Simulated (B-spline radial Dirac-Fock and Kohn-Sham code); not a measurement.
# The M5-N45N45 Auger spectrum of Th⁵⁺

System: Th⁵⁺, configuration 1s2 2s2 2p6 3s2 3p6 3d10 4s2 4p6 4d10 4f14 5s2 5p6 5d10 6s2 6p5.

Method: relaxed Dirac-Fock hole states (ΔSCF) with Breit and QED corrections and a finite nucleus. Computed with an atomic code on a B-spline grid. The two-hole levels come from diagonalising the Coulomb interaction among the jj configurations; intensities are independent-particle Coulomb rates. Kinetic energies are from the vacuum level. Correlation energy is missing from these numbers. Open outer shells are spectators and are not coupled to the holes.

```
kinetic energy (eV)  J  leading jj holes (weight)  leading LS term (weight)
             1786.4  0                N4N4 (0.99)                ¹S0 (0.50)
             1798.0  2                N4N4 (0.99)                ³F2 (0.61)
             1830.9  4                N4N5 (0.99)                ¹G4 (0.86)
             1831.8  1                N4N5 (1.00)                ³P1 (1.00)
             1833.8  2                N4N5 (0.99)                ³P2 (0.51)
             1838.2  3                N4N5 (1.00)                ³F3 (1.00)
             1861.4  0                N5N5 (0.99)                ³P0 (0.50)
             1870.8  2                N5N5 (1.00)                ¹D2 (0.49)
             1874.9  4                N5N5 (0.99)                ³F4 (0.86)
```

The intensity is shared as follows: 1874.9 eV 26.7 %, 1830.9 eV 21.5 %, 1870.8 eV 19.0 %, 1838.2 eV 10.3 %, 1833.8 eV 9.8 %, 1831.8 eV 6.3 %, 1861.4 eV 5.5 %, 1798.0 eV 0.6 %, 1786.4 eV 0.3 %.

The strongest line, by its leading LS label ³F4, lies at 1874.9 eV. The mean weight of the leading component is 0.99 in jj and 0.70 in LS coupling, so jj labels describe these levels better.

Run: 57 s of CPU time on 1 thread of Neoverse-V1 (shared host), peak memory 0.63 GiB.
